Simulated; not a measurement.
`[CH3][GeH]([F])[CH2]F` + `C#C[SiH]([SiH3])Cl` → `F[CH2][GeH]([F])[SiH3]` + `C#C[SiH](C)Cl`  (redistribution)

Program: an electronic-structure code. Geometries: PBE0-D4/def2-TZVP. ΔE: electronic, gas phase. CBS: MP2 limit from def2 TZ/QZ plus the TZ coupled-cluster correction, frozen cores. Functionals use def2-TZVPP. B3LYP here is the variant with VWN-RPA as its local correlation; programs differ in this. For Ge outer-core shells are correlated without core-valence functions, which leaves a few kJ/mol of doubt a bond. Scalar relativity is left out up to krypton. One conformer a species, not always the lowest.

```tsv
level	ΔE (kJ/mol)	difference from CCSD(T)/CBS
PBE-D4	-22.9	0.8
r2SCAN-D4	-25.5	-1.8
PBE0-D4	-23.3	0.4
ωB97M-V	-28.8	-5.1
B2PLYP	-25.6	-1.9
PBE	-23.4	0.3
PBE0	-23.8	-0.1
B3LYP	-27.1	-3.4
HF/def2-TZVPP	-26.7	-3.0
MP2/def2-TZVPP	-22.8	0.9
SCS-MP2/def2-TZVPP	-23.2	0.5
CCSD/def2-TZVPP	-22.9	0.8
CCSD(T)/def2-TZVPP	-22.1	1.6
MP2/def2-QZVPP	-23.8	-0.1
HF/CBS(def2)	-27.2	-3.5
MP2/CBS(def2)	-24.3	-0.6
CCSD(T)/CBS	-23.7	0
```

Largest T1 diagnostic among the species: 0.012.

In def2-TZVPP, CCSD(T) changes the Hartree–Fock value by +4.6 kJ/mol (the triples alone add +0.7 kJ/mol) and MP2 changes it by +4.0 kJ/mol.

CCSD(T)/CBS has its own doubt, a few kJ/mol and more with outer-core shells, so smaller differences from it don't rank the levels.

Wall-clock times of runs on species here (10 to 11 atoms): PBE-D4/def2-TZVPP single point (4 runs), 1.6 to 4.1 s each on 2 to 4 threads; PBE0-D4/def2-TZVP vibrational analysis, 96 s on 4 threads. They ran on various AMD EPYC and Arm Neoverse processors (where recorded). Some hosts were shared, so the times are rough. The program was a development build.
